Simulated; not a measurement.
Question: The mean radii <r> (bohr) of the occupied orbitals of an atom or ion are listed with their occupations. All-electron calculation, scalar-relativistic Kohn-Sham, r2SCAN, spin-polarised, spherical densities, finite nucleus; meta-GGA in the generalised Kohn-Sham scheme; Fermi nuclear charge, rms radius of each element as measured or else 0.836 A^(1/3) + 0.57 fm. Program: a radial shooting solver on a logarithmic mesh with Libxc functionals.

| orbital | occ. | <r> |
|---|---|---|
| 1s down | 1 | 0.01301 |
| 1s up | 1 | 0.01301 |
| 2s up | 1 | 0.05458 |
| 2s down | 1 | 0.05458 |
| 2p up | 3 | 0.05131 |
| 2p down | 3 | 0.05131 |
| 3s up | 1 | 0.1402 |
| 3s down | 1 | 0.1401 |
| 3p up | 3 | 0.1449 |
| 3p down | 3 | 0.1447 |
| 3d up | 5 | 0.1319 |
| 3d down | 5 | 0.1317 |
| 4s up | 1 | 0.2909 |
| 4s down | 1 | 0.2913 |
| 4p up | 3 | 0.3089 |
| 4p down | 3 | 0.3094 |
| 4d up | 5 | 0.3112 |
| 4d down | 5 | 0.3118 |
| 4f up | 4 | 0.2896 |

Name the element and its charge. Open shells, if any, are filled with parallel spins first.

Answer: Z = 95, americium, charge +45: Am45+ in [Kr] 4d10 4f4. The 1s radius gives Z: for a bare nucleus <r> = (2 gamma + 1)/(2Z) with gamma = sqrt(1 - (Z/c)^2), 0.01285 bohr for Z = 95, and screening makes it slightly larger (0.01301 here). The occupations add up to 50, and the charge is Z minus that.

The calculation behind this took 0.18 s (wall time) on one thread (processor not recorded).
